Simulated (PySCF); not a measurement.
## Atomic charges against the basis set

Species: cyclohexylamine, C₆H₁₃N.
Numbering: `[NH2:1][CH:2]1[CH2:3][CH2:4][CH2:5][CH2:6][CH2:7]1` (hydrogens: H8, H9 on N1; H10 on C2; H11, H12 on C3; H13, H14 on C4; H15, H16 on C5; H17, H18 on C6; H19, H20 on C7)

Cartesian coordinates in Å at the PBE0-D3(BJ)/def2-SVP level; atoms count from 1:
```
atom  x, y, z in Å
N1     2.2536   -0.4277    0.1341
C2     0.8389   -0.1551    0.3091
C3     0.0161   -1.2673   -0.3344
C4    -1.4829   -1.0553   -0.1559
C5    -1.9234    0.3095   -0.6750
C6    -1.1181    1.4314   -0.0280
C7     0.3800    1.2118   -0.2108
H8     2.4842   -0.4032   -0.8594
H9     2.8094    0.3081    0.5671
H10    0.6353   -0.1834    1.3973
H11    0.2552   -1.2957   -1.4151
H12    0.3380   -2.2351    0.0802
H13   -2.0436   -1.8591   -0.6596
H14   -1.7332   -1.1317    0.9178
H15   -1.7779    0.3450   -1.7701
H16   -3.0013    0.4588   -0.5008
H17   -1.4169    2.4098   -0.4378
H18   -1.3494    1.4664    1.0523
H19    0.6351    1.2735   -1.2860
H20    0.9542    2.0096    0.2914
```

PBE0 throughout (PySCF), one geometry, spherical d and f functions. One conformer (not necessarily the lowest) at the PBE0-D3(BJ)/def2-SVP geometry, without solvent, vibrations or thermal averaging. Atoms taken as equivalent share a column and are averaged. The first 7 of 13 kinds of atom are listed.

Mulliken charges (e):

```
        basis  functions      N1      C2   C3/C7   C4/C6      C5   H8/H9     H10
       STO-3G         48  -0.412  +0.014  -0.146  -0.142  -0.142  +0.165  +0.074
     pcSseg-0         89  -0.735  -0.163  -0.421  -0.482  -0.477  +0.288  +0.244
        6-31G         89  -0.692  -0.064  -0.298  -0.317  -0.313  +0.285  +0.167
       6-31G*        124  -0.751  -0.019  -0.322  -0.328  -0.323  +0.313  +0.157
      cc-pVDZ        163  -0.178  -0.078  -0.010  -0.051  -0.054  +0.079  +0.023
     def2-SVP        163  -0.217  -0.077  -0.020  -0.048  -0.062  +0.099  +0.022
     pcSseg-1        184  -0.411  -0.121  -0.181  -0.221  -0.229  +0.162  +0.112
6-311+G(2d,p)        267  -0.499  +0.012  -0.272  -0.288  -0.280  +0.222  +0.106
  aug-cc-pVDZ        278  -0.226  +0.098  +0.768  +0.535  +0.569  -0.029  -0.474
    def2-TZVP        295  -0.476  -0.013  -0.197  -0.191  -0.194  +0.209  +0.073
```

IAO charges (e):

| basis | functions | N1 | C2 | C3/C7 | C4/C6 | C5 | H8/H9 | H10 |
| --- | --- | --- | --- | --- | --- | --- | --- | --- |
| STO-3G | 48 | -0.436 | -0.057 | -0.262 | -0.254 | -0.255 | +0.189 | +0.127 |
| pcSseg-0 | 89 | -0.540 | -0.023 | -0.278 | -0.269 | -0.267 | +0.226 | +0.133 |
| 6-31G | 89 | -0.570 | -0.010 | -0.274 | -0.263 | -0.262 | +0.236 | +0.130 |
| 6-31G* | 124 | -0.568 | +0.009 | -0.261 | -0.250 | -0.249 | +0.233 | +0.120 |
| cc-pVDZ | 163 | -0.566 | +0.011 | -0.261 | -0.251 | -0.249 | +0.233 | +0.118 |
| def2-SVP | 163 | -0.557 | +0.009 | -0.256 | -0.246 | -0.244 | +0.229 | +0.117 |
| pcSseg-1 | 184 | -0.571 | +0.007 | -0.262 | -0.252 | -0.250 | +0.234 | +0.121 |
| 6-311+G(2d,p) | 267 | -0.597 | +0.008 | -0.267 | -0.258 | -0.256 | +0.245 | +0.124 |
| aug-cc-pVDZ | 278 | -0.597 | +0.009 | -0.266 | -0.257 | -0.255 | +0.244 | +0.123 |
| def2-TZVP | 295 | -0.593 | +0.009 | -0.267 | -0.258 | -0.256 | +0.243 | +0.123 |

Hirshfeld charges (e):

| basis | functions | N1 | C2 | C3/C7 | C4/C6 | C5 | H8/H9 | H10 |
| --- | --- | --- | --- | --- | --- | --- | --- | --- |
| STO-3G | 48 | -0.232 | +0.061 | -0.023 | -0.015 | -0.017 | +0.084 | +0.009 |
| pcSseg-0 | 89 | -0.237 | +0.031 | -0.065 | -0.054 | -0.055 | +0.100 | +0.024 |
| 6-31G | 89 | -0.246 | +0.027 | -0.063 | -0.055 | -0.056 | +0.101 | +0.029 |
| 6-31G* | 124 | -0.241 | +0.022 | -0.064 | -0.057 | -0.058 | +0.101 | +0.028 |
| cc-pVDZ | 163 | -0.228 | +0.019 | -0.072 | -0.063 | -0.064 | +0.102 | +0.029 |
| def2-SVP | 163 | -0.234 | +0.020 | -0.073 | -0.064 | -0.065 | +0.104 | +0.029 |
| pcSseg-1 | 184 | -0.237 | +0.016 | -0.076 | -0.067 | -0.068 | +0.104 | +0.032 |
| 6-311+G(2d,p) | 267 | -0.238 | +0.004 | -0.080 | -0.072 | -0.073 | +0.103 | +0.038 |
| aug-cc-pVDZ | 278 | -0.237 | +0.005 | -0.083 | -0.076 | -0.077 | +0.103 | +0.039 |
| def2-TZVP | 295 | -0.239 | +0.008 | -0.080 | -0.073 | -0.073 | +0.104 | +0.037 |

ESP-fitted charges (e):

```
        basis  functions      N1      C2   C3/C7   C4/C6      C5   H8/H9     H10
       STO-3G         48  -0.899  +0.382  -0.221  -0.147  -0.086  +0.316  +0.029
     pcSseg-0         89  -1.124  +0.473  -0.264  -0.106  -0.090  +0.395  +0.043
        6-31G         89  -1.128  +0.422  -0.241  -0.045  -0.093  +0.404  +0.049
       6-31G*        124  -1.007  +0.430  -0.274  -0.018  -0.113  +0.360  +0.040
      cc-pVDZ        163  -0.884  +0.372  -0.238  +0.006  -0.096  +0.320  +0.037
     def2-SVP        163  -0.924  +0.379  -0.227  -0.002  -0.084  +0.333  +0.036
     pcSseg-1        184  -0.994  +0.439  -0.252  +0.023  -0.087  +0.352  +0.033
6-311+G(2d,p)        267  -1.016  +0.486  -0.310  +0.046  -0.124  +0.352  +0.038
  aug-cc-pVDZ        278  -0.979  +0.462  -0.300  +0.054  -0.122  +0.339  +0.040
    def2-TZVP        295  -0.992  +0.464  -0.299  +0.045  -0.117  +0.348  +0.038
```

Some averages cover members that differ in this geometry, most widely: C4/C6, ESP-fitted in 6-311+G(2d,p) -0.041 to +0.134; C4/C6, ESP-fitted in aug-cc-pVDZ -0.030 to +0.138; C4/C6, ESP-fitted in def2-TZVP -0.033 to +0.122; C4/C6, ESP-fitted in pcSseg-1 -0.035 to +0.081 e.

Task: Which scheme is steadiest as the basis changes?

Result: Largest range over the bases for any column: Hirshfeld 0.06 e, IAO 0.16 e, ESP-fitted 0.24 e, Mulliken 1.19 e. Hirshfeld charges move least and Mulliken charges most, counted in e. Without the minimal STO-3G basis the ranges are Hirshfeld 0.03, IAO 0.06, ESP-fitted 0.24, Mulliken 1.19 e.

Task: How much do the charges still move between the two largest bases, aug-cc-pVDZ and def2-TZVP?

Result: At most, over all atoms: Mulliken 1.006 e, IAO 0.004 e, Hirshfeld 0.004 e, ESP-fitted 0.015 e.

Task: What do the same runs give for the total energy, the frontier levels and the dipole moment?

Result: 
| basis | energy (Eh) | HOMO (eV) | LUMO (eV) | μ (D) |
| --- | --- | --- | --- | --- |
| STO-3G | -287.3856 | -3.74 | 9.43 | 1.41 |
| pcSseg-0 | -290.2101 | -6.29 | 2.05 | 1.59 |
| 6-31G | -290.7946 | -6.23 | 2.57 | 1.61 |
| 6-31G* | -290.8693 | -6.41 | 2.64 | 1.34 |
| cc-pVDZ | -290.8929 | -6.49 | 1.89 | 1.13 |
| def2-SVP | -290.6715 | -6.53 | 1.77 | 1.23 |
| pcSseg-1 | -290.8388 | -6.70 | 1.47 | 1.31 |
| 6-311+G(2d,p) | -290.9598 | -6.79 | 0.29 | 1.34 |
| aug-cc-pVDZ | -290.9137 | -6.77 | -0.07 | 1.30 |
| def2-TZVP | -290.9794 | -6.74 | 1.14 | 1.28 |

The dipole is fixed by the density alone, so its range of 0.48 D shows that the density itself changes with the basis, not only its division among atoms.

Cost: 10 timed runs behind this (inputs of 20 atoms) took 5.3 to 59 s of wall time each (median 22 s), on one thread (processor not recorded). Of these: PBE0/STO-3G NMR shielding, 5.3 s; PBE0/6-31G NMR shielding, 11 s; PBE0/def2-SVP NMR shielding, 21 s; PBE0/cc-pVDZ NMR shielding, 22 s; PBE0/6-311+G(2d,p) NMR shielding, 47 s; PBE0/def2-TZVP NMR shielding, 59 s. Each time covers all that its run computed.
